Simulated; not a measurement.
Reactions of `C[CH2][AlH][CH]=N`.

Calculated with an electronic-structure code (gas phase, PBE0-D4/def2-TZVP geometries, no zero-point term in ΔE). CCSD(T)/CBS is the MP2 limit (def2-TZVPP, def2-QZVPP) plus CCSD(T) − MP2 in def2-TZVPP, frozen cores. This one scheme is used for every species. Functionals use def2-TZVPP. B3LYP here is the variant with VWN-RPA as its local correlation; programs differ in this. def2 core potentials past Kr. For I outer-core shells are correlated without core-valence functions, which leaves a few kJ/mol of doubt a bond. Each species was taken in one conformer, which may not be the lowest.

```tsv
reaction	CCSD(T)/CBS(def2) (kJ/mol)
`C[CH2][AlH][CH]=N` + silanol → `C[CH2][AlH][O][SiH3]` + `C=N`	-181
`C[CH2][AlH][CH]=N` + H₂ → `N=[CH][AlH2]` + ethane	-32
`C[CH2][AlH][CH]=N` + NH₃ → `N=[CH][AlH][NH2]` + ethane	?
`C[CH2][AlH][CH]=N` + HI → `C[CH2][AlH][I]` + `C=N`	-181
```

Q: Fill in the missing values. (Estimate.)

A: Computed: `C[CH2][AlH][CH]=N` + NH₃ → `N=[CH][AlH][NH2]` + ethane: -116.5 kJ/mol.

Largest T1 diagnostic: 0.012, for `N=[CH][AlH][NH2]`.

Wall times of runs on species here: PBE0-D4/def2-TZVP vibrational analysis (10 runs), 0.15 s to 3.3 min each. They ran on 2 to 4 threads of various AMD EPYC and Arm Neoverse processors (where recorded). Some shared hosts; development build.
